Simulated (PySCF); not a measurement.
**Spin–spin couplings to the heavy atom in SMILES [CH3][AlH-]([CH3])[AsH3+], C$_{2}$H$_{10}$AlAs**

Geometry:
```tsv
atom	x (Å)	y (Å)	z (Å)
C1	-1.509	-1.385	-0.145
Al2	-0.504	0.229	-0.680
C3	-0.624	1.871	0.417
As4	1.949	-0.514	0.065
H5	-1.154	-2.301	-0.647
H6	-2.573	-1.271	-0.420
H7	-1.484	-1.565	0.943
H8	-0.085	0.386	-2.225
H9	-1.556	2.413	0.178
H10	0.201	2.578	0.229
H11	-0.650	1.662	1.499
H12	2.597	-1.739	-0.538
H13	2.291	-0.818	1.507
H14	3.094	0.440	-0.190
```

[PySCF integrals, density fitting: indirect couplings; PBE0/pcJ-1 (dyall-v2z on As, pcJ-1 with s functions decontracted on Al), no solvent, finite nuclei, PBE0-D3(BJ)/def2-SVP geometry]

Non-relativistic values:
| coupling | atoms | J (Hz) |
| --- | --- | --- |
| 1J(75As,27Al) | As4 – Al2 | -57.5 |
| 1J(75As,1H) | As4 – H12/H13/H14 | 160.1 |
| 2J(75As,13C) | As4 – C1/C3 | 18.5 |
| 2J(75As,1H) | As4 – H8 | 48.2 |
| 3J(75As,1H) | As4 – H5/H6/H7/H9/H10/H11 | 11.8 |

Q: What do two-component X2C with spin–orbit coupling give?

A: 
```
     coupling                      atoms  with spin–orbit (Hz)
1J(75As,27Al)                  As4 – Al2                 -70.2
  1J(75As,1H)          As4 – H12/H13/H14                 142.6
 2J(75As,13C)                As4 – C1/C3                  20.8
  2J(75As,1H)                   As4 – H8                  57.3
  3J(75As,1H)  As4 – H5/H6/H7/H9/H10/H11                  13.3
```

The largest listed coupling, 1J(75As,1H), ends at 0.89 times its non-relativistic value. Couplings to Al carry a basis uncertainty of about 7 % in this double-zeta set. Equivalent partners are averaged, as under fast rotation. In the static structure 3J(75As,1H) spreads over 0.6, 37.2, 0.9, 39.0, 1.6, 0.2 Hz. Couplings to strongly quadrupolar nuclei (75As) are seldom resolved in solution.

Of two timed runs behind this (inputs of 14 atoms), the shorter took 2.4 min of wall time and the longer 3.5 min, on one thread of Arm Neoverse N1. The hosts were shared with other jobs, which can slow a run.
